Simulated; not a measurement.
Start from `FC[SiH2][ZnH]` and change one atom or group to get `FC[SiH2]CF`.

PBE0-D4/def2-TZVP geometries, multiplicity 1. Each molecule was computed in one conformer, which needn't be the lowest.

Scalar relativity is left out up to krypton.

```csv
property,`FC[SiH2][ZnH]`
HOMO energy (PBE0/def2-TZVPP) / eV,-7.29
size of the dipole moment (B3LYP/def2-TZVPP) / D,1.45
size of the dipole moment (PBE/def2-TZVPP) / D,1.31
HOMO–LUMO gap (PBE/def2-TZVPP) / eV,4.34
HOMO–LUMO gap (PBE0/def2-TZVPP) / eV,6.12
size of the dipole moment (ωB97M-V/def2-TZVPP) / D,1.42
```

Problem. Give the same properties after the change, and the shifts. (Best estimate.)

Solution. The calculation gave: 
```csv
property,`FC[SiH2]CF`,shift
HOMO energy (PBE0/def2-TZVPP) / eV,-8.57,-1.28
size of the dipole moment (B3LYP/def2-TZVPP) / D,1.57,0.12
size of the dipole moment (PBE/def2-TZVPP) / D,1.35,0.04
HOMO–LUMO gap (PBE/def2-TZVPP) / eV,6.75,2.41
HOMO–LUMO gap (PBE0/def2-TZVPP) / eV,9.10,2.98
size of the dipole moment (ωB97M-V/def2-TZVPP) / D,1.57,0.15
```

With PBE0 the HOMO falls by 1.28 eV and the LUMO rises by 1.70 eV, so the gap widens by about 2.98 eV. PBE moves the HOMO by -0.80 eV and ωB97M-V by -1.54 eV. Dipoles are sizes alone; their direction can turn.

B3LYP here is the variant with VWN-RPA as its local correlation; programs differ in this.

Positive LUMOs are unbound, so they and the gaps depend on the basis.

Wall-clock times of runs on species here (9 to 11 atoms): PBE0-D4/def2-TZVPP single point (2 runs), 2.1 to 2.5 s each; B97M-V/def2-TZVPP single point, 7 s; wB97M-V/def2-TZVPP single point (2 runs), 8.5 to 9.5 s each; PBE0-D4/def2-TZVP relaxation (2 runs), 19 to 22 s each; PBE0-D4/def2-TZVP vibrational analysis, 88 s. They ran on 4 threads of Arm Neoverse V2. The hosts were shared, so the times are rough. The program was a development build.
